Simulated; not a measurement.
Born–Oppenheimer molecular dynamics of BBrFH3 (6 atoms, charge 0, multiplicity 1). It starts at the highest image of a converged band, a first-order saddle point between two minima.

Theory: RKS B3LYP-D4/def2-SVP.

- ensemble: NVE (velocity Verlet)
- time step: 0.5 fs
- steps asked: 200
- starting velocities drawn for: 300 K
- seed: 6011

Frames 0.5 fs apart, positions in Å, forces in eV/Å.

Velocities at 65 fs (Å/ps):

```
B -0.41 5.93 -9.39
F 0.43 8.56 4.90
H 4.01 24.13 -2.32
H -4.11 -3.84 -15.63
Br -0.05 -2.73 0.01
H 0.26 -28.91 25.73
```

```xyz
6
Properties=species:S:1:pos:R:3:forces:R:3 time_fs=65 energy_less_start_eV=-0.167 T=619
B 0.013 -0.533 -0.173 0.01 -0.36 0.59
F 0.001 0.335 1.752 -0.03 0.58 -0.12
H 1.117 -0.187 -0.432 -0.05 0.55 -0.41
H -1.091 -0.182 -0.465 0.18 0.29 -0.26
Br 0.083 -2.329 0.567 -0.12 -0.71 0.10
H 0.008 -0.448 2.253 0.01 -0.37 0.10
6
Properties=species:S:1:pos:R:3:forces:R:3 time_fs=65.5 energy_less_start_eV=-0.169 T=623
B 0.013 -0.530 -0.177 0.07 -0.36 0.62
F 0.001 0.340 1.754 -0.03 -0.38 0.46
H 1.119 -0.174 -0.434 -0.14 0.49 -0.39
H -1.092 -0.184 -0.473 0.20 0.28 -0.25
Br 0.083 -2.330 0.567 -0.11 -0.60 0.07
H 0.008 -0.463 2.266 0.00 0.58 -0.52
6
Properties=species:S:1:pos:R:3:forces:R:3 time_fs=66 energy_less_start_eV=-0.151 T=590
B 0.013 -0.527 -0.182 0.15 -0.36 0.64
F 0.001 0.344 1.757 -0.03 -1.14 0.91
H 1.121 -0.160 -0.436 -0.24 0.42 -0.35
H -1.094 -0.185 -0.482 0.22 0.27 -0.23
Br 0.083 -2.332 0.567 -0.10 -0.50 0.04
H 0.009 -0.476 2.278 0.00 1.31 -1.01
6
Properties=species:S:1:pos:R:3:forces:R:3 time_fs=66.5 energy_less_start_eV=-0.125 T=543
B 0.012 -0.525 -0.186 0.22 -0.35 0.65
F 0.002 0.348 1.759 -0.03 -1.67 1.21
H 1.122 -0.145 -0.440 -0.34 0.34 -0.32
H -1.095 -0.185 -0.491 0.24 0.26 -0.21
Br 0.083 -2.333 0.567 -0.08 -0.39 0.01
H 0.009 -0.486 2.287 -0.01 1.82 -1.34
6
Properties=species:S:1:pos:R:3:forces:R:3 time_fs=67 energy_less_start_eV=-0.106 T=506
B 0.012 -0.522 -0.190 0.29 -0.34 0.64
F 0.002 0.352 1.762 -0.03 -1.99 1.38
H 1.122 -0.130 -0.444 -0.42 0.26 -0.28
H -1.095 -0.185 -0.501 0.25 0.24 -0.19
Br 0.083 -2.334 0.567 -0.07 -0.29 -0.02
H 0.009 -0.493 2.293 -0.01 2.12 -1.54
6
Properties=species:S:1:pos:R:3:forces:R:3 time_fs=67.5 energy_less_start_eV=-0.101 T=497
B 0.012 -0.519 -0.194 0.35 -0.34 0.63
F 0.002 0.356 1.765 -0.04 -2.11 1.43
H 1.121 -0.114 -0.449 -0.49 0.18 -0.24
H -1.095 -0.184 -0.511 0.25 0.22 -0.16
Br 0.083 -2.336 0.567 -0.06 -0.18 -0.06
H 0.009 -0.493 2.296 -0.01 2.22 -1.60
6
Properties=species:S:1:pos:R:3:forces:R:3 time_fs=68 energy_less_start_eV=-0.114 T=521
B 0.012 -0.517 -0.198 0.39 -0.35 0.61
F 0.002 0.359 1.768 -0.04 -2.03 1.36
H 1.119 -0.097 -0.454 -0.55 0.11 -0.19
H -1.094 -0.182 -0.522 0.25 0.20 -0.14
Br 0.083 -2.337 0.567 -0.05 -0.08 -0.10
H 0.009 -0.489 2.295 -0.01 2.15 -1.54
6
Properties=species:S:1:pos:R:3:forces:R:3 time_fs=68.5 energy_less_start_eV=-0.141 T=574
B 0.012 -0.514 -0.202 0.41 -0.36 0.57
F 0.002 0.362 1.772 -0.05 -1.77 1.17
H 1.116 -0.080 -0.460 -0.57 0.04 -0.15
H -1.092 -0.180 -0.533 0.25 0.18 -0.11
Br 0.083 -2.339 0.567 -0.04 0.03 -0.14
H 0.009 -0.480 2.289 -0.01 1.87 -1.34
6
Properties=species:S:1:pos:R:3:forces:R:3 time_fs=69 energy_less_start_eV=-0.176 T=639
B 0.013 -0.512 -0.206 0.42 -0.39 0.54
F 0.003 0.365 1.775 -0.05 -1.28 0.85
H 1.111 -0.062 -0.466 -0.58 -0.02 -0.11
H -1.090 -0.178 -0.544 0.24 0.16 -0.07
Br 0.083 -2.340 0.567 -0.02 0.13 -0.19
H 0.009 -0.466 2.281 0.00 1.39 -1.02
6
Properties=species:S:1:pos:R:3:forces:R:3 time_fs=69.5 energy_less_start_eV=-0.204 T=691
B 0.013 -0.510 -0.209 0.41 -0.42 0.50
F 0.003 0.368 1.778 -0.06 -0.56 0.40
H 1.105 -0.045 -0.473 -0.56 -0.07 -0.08
H -1.087 -0.175 -0.555 0.22 0.14 -0.04
Br 0.083 -2.342 0.567 -0.01 0.24 -0.23
H 0.009 -0.448 2.271 0.00 0.66 -0.55
6
Properties=species:S:1:pos:R:3:forces:R:3 time_fs=70 energy_less_start_eV=-0.212 T=707
B 0.013 -0.508 -0.213 0.38 -0.45 0.46
F 0.003 0.371 1.782 -0.07 0.39 -0.17
H 1.098 -0.029 -0.479 -0.52 -0.12 -0.04
H -1.084 -0.172 -0.567 0.20 0.12 -0.01
Br 0.083 -2.343 0.567 0.00 0.34 -0.28
H 0.009 -0.429 2.258 0.01 -0.28 0.04
6
Properties=species:S:1:pos:R:3:forces:R:3 time_fs=70.5 energy_less_start_eV=-0.194 T=672
B 0.014 -0.505 -0.216 0.34 -0.49 0.43
F 0.003 0.373 1.786 -0.08 1.48 -0.81
H 1.089 -0.012 -0.486 -0.45 -0.16 -0.01
H -1.080 -0.169 -0.578 0.17 0.10 0.02
Br 0.083 -2.345 0.567 0.01 0.44 -0.32
H 0.009 -0.411 2.247 0.02 -1.37 0.70
```

Of the whole run (100 fs, mean temperature of the second half 460 K): The conserved energy stayed within 0.37 meV per atom of its start (net change -0.28 meV per atom), so the integration is sound. The kinetic energy rose, since the run started high on the potential surface and went downhill. It ends in pieces (BBrH2 + FH), so much of that is their flight and rotation, not heat. A run of 0.1 ps of so small a system gives no equilibrium averages. The orbitals stay closed-shell, which can raise the energy where a bond breaks towards radicals; this wasn't checked here.

Run time: 3 min on 1 thread of AMD EPYC 9R45 96-Core Processor (Zen 5), with other jobs on the host, peak memory 0.19 GiB.
